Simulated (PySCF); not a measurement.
This PySCF input asks for the NMR shieldings of `C=[C](C(=C)C)[GaH][O]C`, C$_{6}$H$_{11}$GaO; the geometry comes from GFN2-xTB.

```python
import basis_set_exchange as bse
import numpy as np
from pyscf import gto, dft
from pyscf.prop import nmr

atoms = """
C    -1.142095    1.210122   -0.248116
C    -1.426675   -0.015401    0.189903
C    -2.703699   -0.335691    0.911052
C    -0.475898   -1.096228   -0.045583
C    -0.748459   -2.398345   -0.068655
Ga    1.506062   -0.749947   -0.363468
O     2.517933    0.615608   -0.168728
C     3.100492    1.879235    0.055162
H    -1.821201    2.038261   -0.128751
H    -0.215647    1.406964   -0.775000
H    -3.265484    0.571619    1.117948
H    -2.489648   -0.844097    1.849777
H    -3.320927   -0.995705    0.302555
H     0.049595   -3.110079   -0.266394
H    -1.735722   -2.815120    0.066588
H     2.379877   -1.991203   -0.754077
H     4.130858    1.746194    0.395353
H     3.106275    2.458647   -0.872177
H     2.544559    2.434415    0.814807
"""
names = dict.fromkeys(["C", "Ga", "O", "H"], "pcSseg-1")
basis = {el: gto.basis.parse(bse.get_basis(n, elements=[el], fmt="nwchem")) for el, n in names.items()}
mol = gto.M(atom=atoms, basis=basis, charge=0, verbose=0)
mf = dft.RKS(mol, xc="PBE0")
mf.grids.level = 2
mf.grids.alignment = dft.numint.BLKSIZE   # the property module wants whole blocks of grid points
mf.conv_tol = 1e-9
mf.kernel()

calc = nmr.RKS(mf)   # GIAO
C = mf.mo_coeff
Co = C[:, mf.mo_occ > 0]
resp = mf.gen_response(singlet=True, hermi=2)
def vind(x):   # induced exchange potential for any number of trial vectors
    d = np.einsum("pi,xij,qj->xpq", C, 2 * x.reshape(-1, C.shape[1], Co.shape[1]), Co, optimize=True)
    return np.einsum("xpq,pi,qj->xij", resp(d - d.transpose(0, 2, 1)), C, Co, optimize=True).ravel()
mo1, _ = nmr.rhf.solve_mo1(calc, with_cphf=vind)
sigma = calc.kernel(mo1)
for i, s in enumerate(sigma):   # ppm
    print("%2d %-2s %9.2f" % (i, mol.atom_pure_symbol(i), np.trace(s) / 3))
```

Task: What are the results?

Result: 
```
 0 C      59.22
 1 C      33.56
 2 C     165.72
 3 C      15.36
 4 C      52.91
 5 Ga   1435.26
 6 O     257.08
 7 C     125.90
 8 H      26.20
 9 H      26.19
10 H      29.74
11 H      29.89
12 H      29.40
13 H      25.75
14 H      25.27
15 H      26.36
16 H      27.08
17 H      27.23
18 H      27.15
```

These numbers come from an equivalent density-fitted implementation of the same equations, which agrees with the script to about 0.01 ppm for H and up to a few tenths of a ppm for heavy atoms, so last digits may differ.

Relativistic effects, spin–orbit coupling among them, are left out; they matter for Ga and for the light atoms bonded to it.

Size and cost of the density-fitted run: 215 basis functions, 100 s wall time on 1 thread of an Arm Neoverse N1, shared host; peak memory 1.1 GiB.
